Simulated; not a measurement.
Reaction (formal exchange of groups at the Si–N bond): `C[SiH](Cl)[NH][AlH2]` + `NCCN` → `C[SiH](Cl)CN` + `NC[NH][AlH2]`

Isolated molecules relaxed with PBE0-D4/def2-TZVP; ΔE leaves out vibrations. CCSD(T)/CBS is the MP2 limit (def2-TZVPP, def2-QZVPP) plus CCSD(T) − MP2 in def2-TZVPP, frozen cores. Functionals use def2-TZVPP. Each species was taken in one conformer, which may not be the lowest.

Question: Is it downhill or uphill in electronic energy at CCSD(T)/CBS, and by how much? (Estimate.)

Answer: Computed: Uphill: ΔE = +108.2 kJ/mol.

Question: What do these levels give: r2SCAN-D4, PBE0-D4, ωB97M-V, PBE0, HF/def2-TZVPP, MP2/def2-TZVPP, SCS-MP2/def2-TZVPP, CCSD/def2-TZVPP, HF/def2-QZVPP, MP2/def2-QZVPP, HF/CBS(def2), MP2/CBS(def2)? (Best estimate.)

Answer: Computed: r2SCAN-D4 103.6, PBE0-D4 99.4, ωB97M-V 104.3, PBE0 99.0, HF/def2-TZVPP 114.2, MP2/def2-TZVPP 110.2, SCS-MP2/def2-TZVPP 109.4, CCSD/def2-TZVPP 108.3, HF/def2-QZVPP 115.0, MP2/def2-QZVPP 111.0, HF/CBS(def2) 115.1, MP2/CBS(def2) 111.2 kJ/mol.

Largest T1 diagnostic among the species: 0.011.

In def2-TZVPP, CCSD(T) changes the Hartree–Fock value by −6.9 kJ/mol (the triples alone add −1.1 kJ/mol) and MP2 changes it by −4.0 kJ/mol. From PBE to PBE0 (25 % exact exchange), in def2-TZVPP and without D4, ΔE moves by +6.1 kJ/mol.

Wall times of runs on species here (11 to 13 atoms): PBE0-D4/def2-TZVPP single point (4 runs), 1.9 to 5.5 s each; B97M-V/def2-TZVPP single point (2 runs), 6.5 to 14 s each; MP2/def2-QZVPP single point (4 runs), 17 to 33 s each; CCSD(T)/def2-TZVPP single point (4 runs), 89 s to 8.6 min each. They ran on 2 to 4 threads of Arm Neoverse V1 or Arm Neoverse V2. The hosts were shared with other jobs. The program was a development build.
